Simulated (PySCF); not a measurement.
PySCF input for CH7NSi3, SMILES [SiH2]1[Si@@H]([SiH3])N=C1, B3LYP/def2-TZVP. Geometry: PBE-D3(BJ)/def2-SVP. The structure was generated by enumeration; whether it is a known compound was not checked.

```python
import numpy as np
from pyscf import gto, scf, dft, lo
from pyscf.data import radii
from pyscf.prop.polarizability import rks as pol

mol = gto.M(
    atom='''
    Si    2.21589083    0.77238170    0.04887161
    Si    0.37628794   -0.68312950    0.19965509
    N    -0.82813639   -0.09087866    1.44996362
    C    -1.85579421    0.22769759    0.72229237
    Si   -1.52364718   -0.23732045   -1.13091690
    H     1.71557173    2.16961942   -0.20106442
    H     3.03606885    0.75897241    1.31092643
    H     3.08892667    0.35500649   -1.10561825
    H     0.82484773   -2.09886634    0.45964520
    H    -2.75902549    0.67590849    1.20432258
    H    -2.36271260   -1.38440096   -1.63822838
    H    -1.57139907    0.86668118   -2.16002021
    ''',
    basis='def2-TZVP',
    charge=0,
    spin=0,
    max_memory=1600,
    verbose=4,
)
mf = dft.RKS(mol, xc='b3lyp').density_fit(auxbasis='def2-universal-jkfit')
mf.grids.level = 3
mf.conv_tol = 1e-10
mf.max_cycle = 100
mf.kernel()
mf.analyze()

# [left out here: the lines that compute and print the populations, bond orders and multipoles]
```

Log of the run:

```
PySCF version 2.14.0

[INPUT] verbose = 4
[INPUT] num. atoms = 12
[INPUT] num. electrons = 62
[INPUT] charge = 0
[INPUT] spin (= nelec alpha-beta = 2S) = 0
[INPUT] symmetry False subgroup None
[INPUT] Mole.unit = angstrom
[INPUT] Symbol           X                Y                Z      unit          X                Y                Z       unit  Magmom
[INPUT]  1 Si     2.215890830000   0.772381700000   0.048871610000 AA    4.187426790635   1.459589876626   0.092353958167 Bohr   0.0
[INPUT]  2 Si     0.376287940000  -0.683129500000   0.199655090000 AA    0.711081150577  -1.290927662611   0.377293439475 Bohr   0.0
[INPUT]  3 N     -0.828136390000  -0.090878660000   1.449963620000 AA   -1.564950970886  -0.171735777967   2.740034132383 Bohr   0.0
[INPUT]  4 C     -1.855794210000   0.227697590000   0.722292370000 AA   -3.506942800454   0.430286084324   1.364934761163 Bohr   0.0
[INPUT]  5 Si    -1.523647180000  -0.237320450000  -1.130916900000 AA   -2.879275880666  -0.448470654259  -2.137123210642 Bohr   0.0
[INPUT]  6 H      1.715571730000   2.169619420000  -0.201064420000 AA    3.241960716746   4.099986498338  -0.379956687195 Bohr   0.0
[INPUT]  7 H      3.036068850000   0.758972410000   1.310926430000 AA    5.737338621823   1.434249991001   2.477291922154 Bohr   0.0
[INPUT]  8 H      3.088926670000   0.355006490000  -1.105618250000 AA    5.837225425165   0.670865038543  -2.089315690821 Bohr   0.0
[INPUT]  9 H      0.824847730000  -2.098866340000   0.459645200000 AA    1.558736304169  -3.966282554668   0.868603542471 Bohr   0.0
[INPUT] 10 H     -2.759025490000   0.675908490000   1.204322580000 AA   -5.213802546794   1.277281931368   2.275839841830 Bohr   0.0
[INPUT] 11 H     -2.362712600000  -1.384400960000  -1.638228380000 AA   -4.464879725059  -2.616138660985  -3.095802967690 Bohr   0.0
[INPUT] 12 H     -1.571399070000   0.866681180000  -2.160020210000 AA   -2.969513874696   1.637790067515  -4.081846620426 Bohr   0.0

nuclear repulsion = 322.854698406062
[...]
MO #184 energy= 3.30930463678246   occ= 0
MO #185 energy= 3.35713019707844   occ= 0
MO #186 energy= 3.48190825473322   occ= 0
MO #187 energy= 3.55049285794639   occ= 0
MO #188 energy= 3.74166230626042   occ= 0
MO #189 energy= 3.9674622955139    occ= 0
MO #190 energy= 4.05239551541444   occ= 0
MO #191 energy= 4.17470955975369   occ= 0
MO #192 energy= 4.3417799031223    occ= 0
MO #193 energy= 4.51927287800041   occ= 0
MO #194 energy= 4.78795344546508   occ= 0
MO #195 energy= 4.83916912676727   occ= 0
MO #196 energy= 4.88523717845776   occ= 0
MO #197 energy= 5.03986821518473   occ= 0
MO #198 energy= 5.2204708260272    occ= 0
MO #199 energy= 5.28033937566517   occ= 0
MO #200 energy= 5.32665371646886   occ= 0
MO #201 energy= 5.40534849750832   occ= 0
MO #202 energy= 6.13673692124579   occ= 0
MO #203 energy= 6.14221381090358   occ= 0
MO #204 energy= 6.16926815690387   occ= 0
MO #205 energy= 6.18582095605355   occ= 0
MO #206 energy= 6.21623225399902   occ= 0
MO #207 energy= 6.344989913346     occ= 0
MO #208 energy= 6.3608857167353    occ= 0
MO #209 energy= 6.48034482726541   occ= 0
MO #210 energy= 6.59449484314302   occ= 0
MO #211 energy= 10.5074382332062   occ= 0
MO #212 energy= 10.6543750725647   occ= 0
MO #213 energy= 10.8870243321934   occ= 0
MO #214 energy= 22.2919464874486   occ= 0
MO #215 energy= 31.9338287600794   occ= 0
 ** Mulliken pop on meta-lowdin orthogonal AOs  **
 ** Mulliken pop  **
pop of  0 Si 1s           1.99999
pop of  0 Si 2s           1.99964
pop of  0 Si 3s           1.12806
pop of  0 Si 4s           0.00323
pop of  0 Si 5s           0.00021
pop of  0 Si 2px          1.99984
pop of  0 Si 2py          1.99984
pop of  0 Si 2pz          1.99984
pop of  0 Si 3px          0.86647
pop of  0 Si 3py          0.86136
pop of  0 Si 3pz          0.84518
pop of  0 Si 4px          0.00830
pop of  0 Si 4py          0.00803
pop of  0 Si 4pz          0.00816
pop of  0 Si 5px          0.00042
pop of  0 Si 5py          0.00038
pop of  0 Si 5pz          0.00051
pop of  0 Si 6px          0.00005
pop of  0 Si 6py          0.00005
pop of  0 Si 6pz          0.00006
pop of  0 Si 3dxy         0.00918
pop of  0 Si 3dyz         0.00243
pop of  0 Si 3dz^2        0.00702
pop of  0 Si 3dxz         0.00623
pop of  0 Si 3dx2-y2      0.00209
pop of  0 Si 4dxy         0.00076
pop of  0 Si 4dyz         0.00036
pop of  0 Si 4dz^2        0.00095
pop of  0 Si 4dxz         0.00245
pop of  0 Si 4dx2-y2      0.00182
pop of  0 Si 4f-3         0.00072
pop of  0 Si 4f-2         0.00027
pop of  0 Si 4f-1         0.00009
pop of  0 Si 4f+0         0.00009
pop of  0 Si 4f+1         0.00144
pop of  0 Si 4f+2         0.00010
pop of  0 Si 4f+3         0.00063
pop of  1 Si 1s           1.99999
pop of  1 Si 2s           1.99966
pop of  1 Si 3s           1.14247
pop of  1 Si 4s           0.00429
pop of  1 Si 5s           0.00028
pop of  1 Si 2px          1.99984
pop of  1 Si 2py          1.99985
pop of  1 Si 2pz          1.99984
pop of  1 Si 3px          0.81798
pop of  1 Si 3py          0.86304
pop of  1 Si 3pz          0.69299
pop of  1 Si 4px          0.00728
pop of  1 Si 4py          0.00652
pop of  1 Si 4pz          0.00817
pop of  1 Si 5px          0.00039
pop of  1 Si 5py          0.00043
pop of  1 Si 5pz          0.00047
pop of  1 Si 6px          0.00006
pop of  1 Si 6py          0.00006
pop of  1 Si 6pz          0.00005
pop of  1 Si 3dxy         0.01028
pop of  1 Si 3dyz         0.00391
pop of  1 Si 3dz^2        0.01076
pop of  1 Si 3dxz         0.00849
pop of  1 Si 3dx2-y2      0.00612
pop of  1 Si 4dxy         0.00158
pop of  1 Si 4dyz         0.00074
pop of  1 Si 4dz^2        0.00119
pop of  1 Si 4dxz         0.00234
pop of  1 Si 4dx2-y2      0.00192
pop of  1 Si 4f-3         0.00123
pop of  1 Si 4f-2         0.00019
pop of  1 Si 4f-1         0.00036
pop of  1 Si 4f+0         0.00023
pop of  1 Si 4f+1         0.00109
pop of  1 Si 4f+2         0.00024
pop of  1 Si 4f+3         0.00113
pop of  2 N 1s            1.99992
pop of  2 N 2s            1.50861
pop of  2 N 3s            0.00867
pop of  2 N 4s            0.00141
pop of  2 N 5s            0.00009
pop of  2 N 2px           1.20631
pop of  2 N 2py           1.08817
pop of  2 N 2pz           1.58717
pop of  2 N 3px           0.00333
pop of  2 N 3py           0.00316
pop of  2 N 3pz           0.01116
pop of  2 N 4px           0.00040
pop of  2 N 4py           0.00040
pop of  2 N 4pz           0.00093
pop of  2 N 3dxy          0.00092
pop of  2 N 3dyz          0.00339
pop of  2 N 3dz^2         0.00323
pop of  2 N 3dxz          0.00446
pop of  2 N 3dx2-y2       0.00106
pop of  2 N 4dxy          0.00020
pop of  2 N 4dyz          0.00024
pop of  2 N 4dz^2         0.00021
pop of  2 N 4dxz          0.00033
pop of  2 N 4dx2-y2       0.00021
pop of  2 N 4f-3          0.00015
pop of  2 N 4f-2          0.00023
pop of  2 N 4f-1          0.00002
pop of  2 N 4f+0          0.00011
pop of  2 N 4f+1          0.00004
pop of  2 N 4f+2          0.00031
pop of  2 N 4f+3          0.00011
pop of  3 C 1s            1.99990
pop of  3 C 2s            1.09886
pop of  3 C 3s            0.00517
pop of  3 C 4s            0.00133
pop of  3 C 5s            0.00020
pop of  3 C 2px           1.00373
pop of  3 C 2py           0.89946
pop of  3 C 2pz           1.10871
pop of  3 C 3px           0.00383
pop of  3 C 3py           0.00278
pop of  3 C 3pz           0.00631
pop of  3 C 4px           0.00156
pop of  3 C 4py           0.00058
pop of  3 C 4pz           0.00104
pop of  3 C 3dxy          0.00327
pop of  3 C 3dyz          0.00066
pop of  3 C 3dz^2         0.00311
pop of  3 C 3dxz          0.00211
pop of  3 C 3dx2-y2       0.00287
pop of  3 C 4dxy          0.00017
pop of  3 C 4dyz          0.00029
pop of  3 C 4dz^2         0.00036
pop of  3 C 4dxz          0.00055
pop of  3 C 4dx2-y2       0.00012
pop of  3 C 4f-3          0.00068
pop of  3 C 4f-2          0.00036
pop of  3 C 4f-1          0.00012
pop of  3 C 4f+0          0.00055
pop of  3 C 4f+1          0.00012
pop of  3 C 4f+2          0.00039
pop of  3 C 4f+3          0.00033
pop of  4 Si 1s           1.99999
pop of  4 Si 2s           1.99964
pop of  4 Si 3s           1.15007
pop of  4 Si 4s           0.00380
pop of  4 Si 5s           0.00028
pop of  4 Si 2px          1.99984
pop of  4 Si 2py          1.99984
pop of  4 Si 2pz          1.99984
pop of  4 Si 3px          0.86762
pop of  4 Si 3py          0.83808
pop of  4 Si 3pz          0.76845
pop of  4 Si 4px          0.00545
pop of  4 Si 4py          0.00675
pop of  4 Si 4pz          0.00734
pop of  4 Si 5px          0.00026
pop of  4 Si 5py          0.00046
pop of  4 Si 5pz          0.00081
pop of  4 Si 6px          0.00005
pop of  4 Si 6py          0.00006
pop of  4 Si 6pz          0.00008
pop of  4 Si 3dxy         0.00457
pop of  4 Si 3dyz         0.00802
pop of  4 Si 3dz^2        0.00683
pop of  4 Si 3dxz         0.00606
pop of  4 Si 3dx2-y2      0.00560
pop of  4 Si 4dxy         0.00136
pop of  4 Si 4dyz         0.00261
pop of  4 Si 4dz^2        0.00101
pop of  4 Si 4dxz         0.00095
pop of  4 Si 4dx2-y2      0.00048
pop of  4 Si 4f-3         0.00025
pop of  4 Si 4f-2         0.00061
pop of  4 Si 4f-1         0.00067
pop of  4 Si 4f+0         0.00027
pop of  4 Si 4f+1         0.00041
pop of  4 Si 4f+2         0.00072
pop of  4 Si 4f+3         0.00039
pop of  5 H 1s            1.07181
pop of  5 H 2s            0.00294
pop of  5 H 3s            0.00048
pop of  5 H 2px           0.00037
pop of  5 H 2py           0.00303
pop of  5 H 2pz           0.00011
pop of  6 H 1s            1.06663
pop of  6 H 2s            0.00313
pop of  6 H 3s            0.00044
pop of  6 H 2px           0.00103
pop of  6 H 2py           0.00003
pop of  6 H 2pz           0.00243
pop of  7 H 1s            1.07307
pop of  7 H 2s            0.00279
pop of  7 H 3s            0.00052
pop of  7 H 2px           0.00123
pop of  7 H 2py           0.00025
pop of  7 H 2pz           0.00203
pop of  8 H 1s            1.07541
pop of  8 H 2s            0.00340
pop of  8 H 3s            0.00067
pop of  8 H 2px           0.00030
pop of  8 H 2py           0.00306
pop of  8 H 2pz           0.00022
pop of  9 H 1s            0.88444
pop of  9 H 2s            0.00495
pop of  9 H 3s            0.00291
pop of  9 H 2px           0.00061
pop of  9 H 2py           0.00019
pop of  9 H 2pz           0.00043
pop of  10 H 1s           1.06900
pop of  10 H 2s           0.00310
pop of  10 H 3s           0.00049
pop of  10 H 2px          0.00107
pop of  10 H 2py          0.00198
pop of  10 H 2pz          0.00039
pop of  11 H 1s           1.07222
pop of  11 H 2s           0.00311
pop of  11 H 3s           0.00059
pop of  11 H 2px          0.00003
pop of  11 H 2py          0.00188
pop of  11 H 2pz          0.00157
 [note: PySCF takes these on meta-Lowdin orbitals]
 ** Mulliken atomic charges  **
charge of    0Si =      0.23374
charge of    1Si =      0.40453
charge of    2N =     -0.43494
charge of    3C =     -0.14951
charge of    4Si =      0.31050
charge of    5H =     -0.07874
charge of    6H =     -0.07369
charge of    7H =     -0.07989
charge of    8H =     -0.08306
charge of    9H =      0.10648
charge of   10H =     -0.07603
charge of   11H =     -0.07940
Dipole moment(X, Y, Z, Debye): -0.32231, -0.04602, -1.60810
Mulliken charges [ 0.1168  0.2685 -0.2891 -0.0928  0.1124 -0.0396 -0.0343 -0.0442 -0.0437
  0.1088 -0.0299 -0.0327] spin [0. 0. 0. 0. 0. 0. 0. 0. 0. 0. 0. 0.]
lowdin charges [ 0.136   0.1041 -0.0262 -0.3403  0.2168 -0.0338 -0.0341 -0.0357 -0.0313
  0.1113 -0.0317 -0.0353] spin [0. 0. 0. 0. 0. 0. 0. 0. 0. 0. 0. 0.]
meta_lowdin charges [ 0.2337  0.4045 -0.4349 -0.1495  0.3105 -0.0787 -0.0737 -0.0799 -0.0831
  0.1065 -0.076  -0.0794] spin [0. 0. 0. 0. 0. 0. 0. 0. 0. 0. 0. 0.]
IAO charges [ 0.3243  0.4775 -0.5041 -0.2047  0.4108 -0.1074 -0.1016 -0.1092 -0.1085
  0.1338 -0.1035 -0.1075] spin [0. 0. 0. 0. 0. 0. 0. 0. 0. 0. 0. 0.]
bond order Si1-Si2: Mayer 0.920, Wiberg (Lowdin) 1.132
bond order Si2-N3: Mayer 0.944, Wiberg (Lowdin) 1.157
bond order Si2-C4: Mayer 0.075, Wiberg (Lowdin) 0.460
bond order N3-C4: Mayer 1.860, Wiberg (Lowdin) 2.309
bond order Si2-Si5: Mayer 0.911, Wiberg (Lowdin) 1.033
bond order N3-Si5: Mayer 0.084, Wiberg (Lowdin) 0.312
bond order C4-Si5: Mayer 0.904, Wiberg (Lowdin) 1.101
bond order Si1-H6: Mayer 0.941, Wiberg (Lowdin) 0.958
bond order Si1-H7: Mayer 0.940, Wiberg (Lowdin) 0.959
bond order Si1-H8: Mayer 0.936, Wiberg (Lowdin) 0.959
bond order Si2-H9: Mayer 0.913, Wiberg (Lowdin) 0.915
bond order C4-H10: Mayer 0.903, Wiberg (Lowdin) 0.892
bond order Si5-H11: Mayer 0.930, Wiberg (Lowdin) 0.938
bond order Si5-H12: Mayer 0.922, Wiberg (Lowdin) 0.944
dipole / D [-0.3223 -0.046  -1.6081] traceless quadrupole (Buckingham) / D A [[ 4.7075 -2.0665  0.9877]
 [-2.0665  0.597   0.8028]
 [ 0.9877  0.8028 -5.3045]]
ESP charges [ 0.0502  0.4059 -0.5261  0.2583 -0.0577 -0.0228 -0.0128 -0.0477 -0.073
  0.0435 -0.0088 -0.009 ]
Isotropic polarizability 105.353178948
Polarizability anisotropy 37.913439891
 [note: both in bohr^3. PySCF forms this anisotropy from the diagonal elements only, so it depends on the axes; the off-diagonal elements here (xy 4.11, xz 11.42, yz 0.34) make the rotation-invariant anisotropy larger]
```

The calculation finished and met its thresholds.
